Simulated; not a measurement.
Reactions of CH₅BOS, SMILES `CB(O)S`.

Isolated molecules relaxed with PBE0-D4/def2-TZVP; ΔE leaves out vibrations. CCSD(T)/CBS is the MP2 limit (def2-TZVPP, def2-QZVPP) plus CCSD(T) − MP2 in def2-TZVPP, frozen cores. This one scheme is used for every species. Functionals use def2-TZVPP. No spin–orbit coupling; open shells (•) take unrestricted orbitals. Each species was taken in one conformer, which may not be the lowest.

| reaction | PBE-D4 (kJ/mol) | HF/CBS(def2) (kJ/mol) | CCSD(T)/CBS(def2) (kJ/mol) |
| --- | --- | --- | --- |
| `CB(O)S` + H–F → `CB(O)F` + H₂S | -75 | -111 | -80 |
| `CB(O)S` + `C[SiH3]` → `CB(S)C[SiH3]` + H₂O | 103 | 128 | 101 |
| `CB(O)S` + `O=CO` → `O=COB(O)S` + CH₄ | -96 | -110 | -103 |
| `CB(O)S` → `[CH2]` (triplet) + `OBS` | 490 | 334 | 484 |
| `CB(O)S` + `O[SiH3]` → `CB(S)O[SiH3]` + H₂O | 2 | 2 | -4 |
| `CB(O)S` + H₂O → `CB(O)O` + H₂S | -45 | -70 | -49 |
| `CB(O)S` + CH₃NH₂ → `CNB(C)O` + H₂S | -34 | -43 | -39 |
| `CB(O)S` + `N=CCl` → `C/N=C/Cl` + `OBS` | 63 | 60 | 67 |
| `CB(O)S` + CH₃OH → `COB(O)S` + CH₄ | -121 | -135 | -126 |
| `CB(O)S` → `C[B]S`• + `[OH]`• | 613 | 467 | 622 |

Largest T1 diagnostic: 0.016, for `O=CO`.

Wall times of runs on species here (2 to 14 atoms): PBE0-D4/def2-TZVPP single point (23 runs), 0.15 to 5.5 s each; PBE0-D4/def2-TZVP vibrational analysis (20 runs), 0.8 s to 3.3 min each. They ran on 2 to 4 threads of various AMD EPYC, Arm Neoverse and Intel Xeon processors (where recorded). Some hosts were shared, and the program was a development build.
